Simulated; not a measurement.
Results of a calculation; reference values are marked as such.
No3+, configuration [Hg] 5f14 6p5 (not the ground configuration).

Level of theory: scalar-relativistic Kohn-Sham, PBEsol, spin-polarised, spherical densities, point nucleus; open shells are filled with parallel spins first (spin-orbit coupling, left out, can overturn this in heavy ions) (a radial shooting solver on a logarithmic mesh with Libxc functionals).

Energy parts (eV):
| part | energy |
|---|---|
| total | -995436.41 |
| kinetic | 1238846.86 |
| electron-nucleus | -2581030.52 |
| Hartree | 362070.62 |
| exchange-correlation | -15323.38 |

Orbitals (lengths in bohr, moments of r in powers of bohr; r(max) is where P^2 peaks; r(90%) holds 90 % of the orbital's charge):
orbital,occ.,eigenvalue (eV),r(max),r(90%),<r^4>
1s up,1,-150457.5,0.006598,0.0217,1.094e-07
1s down,1,-150457.5,0.006598,0.0217,1.094e-07
2s up,1,-29335.10,0.04073,0.0764,0.00001418
2s down,1,-29335.08,0.04073,0.0764,0.00001418
2p up,3,-23279.33,0.03613,0.0770,0.00001474
2p down,3,-23279.29,0.03613,0.0770,0.00001474
3s up,1,-7658.191,0.1164,0.185,0.0005002
3s down,1,-7658.168,0.1164,0.185,0.0005002
3p up,3,-6018.293,0.1221,0.199,0.0006592
3p down,3,-6018.268,0.1221,0.199,0.0006592
3d up,5,-4835.417,0.1004,0.188,0.0005180
3d down,5,-4835.391,0.1004,0.188,0.0005180
4s up,1,-2080.854,0.2580,0.386,0.009623
4s down,1,-2080.811,0.2580,0.386,0.009623
4p up,3,-1548.661,0.2816,0.427,0.01433
4p down,3,-1548.616,0.2816,0.427,0.01433
4d up,5,-1097.948,0.2840,0.451,0.01753
4d down,5,-1097.900,0.2840,0.451,0.01753
4f up,7,-647.8571,0.2420,0.451,0.01739
4f down,7,-647.8126,0.2420,0.451,0.01739
5s up,1,-502.7925,0.5226,0.767,0.1533
5s down,1,-502.7074,0.5226,0.767,0.1533
5p up,3,-331.2108,0.5884,0.882,0.2670
5p down,3,-331.1353,0.5885,0.882,0.2668
5d up,5,-175.5155,0.6547,1.04,0.5118
5d down,5,-175.4007,0.6547,1.04,0.5099
6s up,1,-93.4526,1.094,1.70,3.681
6s down,1,-92.8417,1.092,1.70,3.665
6p up,3,-54.2365,1.342,2.18,9.875
6p down,2,-53.4924,1.340,2.19,9.951
5f up,7,-34.8487,0.7857,1.64,3.388
5f down,7,-34.4858,0.7844,1.63,3.340

The highest occupied level is 5f down at -34.486 eV. Summed over all electrons, <r^2> = 46.66 bohr^2, which gives a Langevin (diamagnetic) susceptibility term of -37 x 10^-6 cm^3/mol. Spin moment in Bohr magnetons: 1.

Timing: the run behind this took 0.39 s of wall time on one thread (processor not recorded).
